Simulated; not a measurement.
Question: Coherent X-ray form factor from a spherical all-electron density. All-electron calculation, non-relativistic Kohn-Sham, exchange-only LDA, spin-polarised, spherical densities, point nucleus. Program: a radial shooting solver on a logarithmic mesh with Libxc functionals.

sin(theta)/lambda (1/angstrom),f0 (electrons)
0.05,100.283
0.1,96.510
0.15,92.099
0.2,87.327
0.25,82.373
0.3,77.499
0.4,68.656
0.5,61.258
0.6,55.094
0.8,45.571
1,38.832
1.25,32.719
1.5,27.750
2,19.775

The species is in the configuration that NIST lists as its ground one. Which atom or ion scatters so?

Answer: Neutral nobelium, [Rn] 5f14 7s2. Extrapolating in s^2 from the first two rows gives f0(0) = 101.5, near the electron count 102; among species with that count, the fall with angle is slower the higher Z, and the table is that of Z = 102; from so few rows the species is fixed only to a neighbour or two.

Time and hardware: the run behind this took 0.3 s of wall time on one thread (processor not recorded).
